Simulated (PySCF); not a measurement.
Geometry (Å), X unknown:
| atom | x | y | z |
| --- | --- | --- | --- |
| X1 | 0.03 | -0.01 | -0.68 |
| C2 | -0.02 | -0.01 | 1.54 |
| H3 | -1.06 | 0.08 | 1.91 |
| H4 | 0.55 | 0.84 | 1.95 |
| H5 | 0.41 | -0.93 | 1.95 |
| C6 | 1.93 | -0.01 | -0.99 |
| O7 | 3.09 | -0.01 | -1.10 |
| C8 | -0.91 | 1.62 | -1.06 |
| O9 | -1.51 | 2.61 | -1.21 |
| C10 | -0.92 | -1.64 | -1.06 |
| O11 | -1.51 | -2.62 | -1.21 |

Total charge -1, multiplicity 1, PBE0-D3(BJ)/def2-SVP geometry.

GIAO shieldings of the other atoms, PBE0, x2c-TZVPall-2c with free s on X and pcSseg-1 elsewhere, two-component X2C with screened spin–orbit coupling, gas phase (PySCF).

```
    atoms  spin-free (ppm)  with spin–orbit (ppm)
O7/O9/O11            -69.7                  -69.3
       C2            211.6                  247.3
C6/C8/C10            -37.3                  -12.2
 H3/H4/H5            31.83                  31.22
```

The difference holds spin–orbit coupling.

Problem. What is X, and roughly what is its own shielding with spin–orbit coupling?

Solution. X is platinum (Pt); σ = 8321 ppm at X1. The compound is SMILES [CH3][Pt-](<-[C-]#[O+])(<-[C-]#[O+])<-[C-]#[O+], [C$_{4}$H$_{3}$O$_{3}$Pt]-.

Of two timed runs behind this (inputs of 11 atoms), the shorter needed 2 min of wall time and the longer 7.5 min, on one thread of Intel Xeon Platinum 8488C. The hosts were shared, so the times are rough.
